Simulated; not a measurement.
The promethium ion Pm2+, configuration [Xe] 4f5. Calculated with a radial shooting solver on a logarithmic mesh with Libxc functionals: Dirac Kohn-Sham, BLYP, spin-unpolarised, spherical densities, finite nucleus; open shells fill j = l - 1/2 first; Fermi nuclear charge, rms radius 4.962 fm.

Normalised radial functions P(r) = r R(r) (large component), r in bohr:

```
   r/bohr * 5p1/2, o 5p3/2 (the largest magnitude, 0.881, reaches the edge; | marks zero, & curves that meet)
 0.003337                             &
 0.004415                             &
 0.005842                             o*
 0.007729                             |&
  0.01023                             |o*
  0.01353                             | &
   0.0179                             |  &
  0.02369                             |   &
  0.03134                             |    o*
  0.04147                             |     &
  0.05487                             |     &
   0.0726                             |   *o
  0.09607                             *o
   0.1271                       * o   |
   0.1682                    &        |
   0.2225                     &       |
   0.2944                            o|*
   0.3896                             |        o *
   0.5154                             |             &
    0.682                             |   * o
   0.9024                *  o         |
    1.194   * o                       |
     1.58  &                          |
     2.09        o *                  |
    2.766                  o*         |
    3.659                         o*  |
    4.842                            &|
```

5p1/2: eigenvalue -37.847 eV, 3 radial nodes at r = 0.0959, 0.287, 0.729 bohr, <r> = 1.62 bohr, 90 % of the charge inside 2.38 bohr. 5p3/2: eigenvalue -34.537 eV, 3 radial nodes at r = 0.102, 0.301, 0.764 bohr, <r> = 1.71 bohr, 90 % of the charge inside 2.51 bohr.

The calculation behind this needed 0.09 s (wall time) on one thread (processor not recorded).
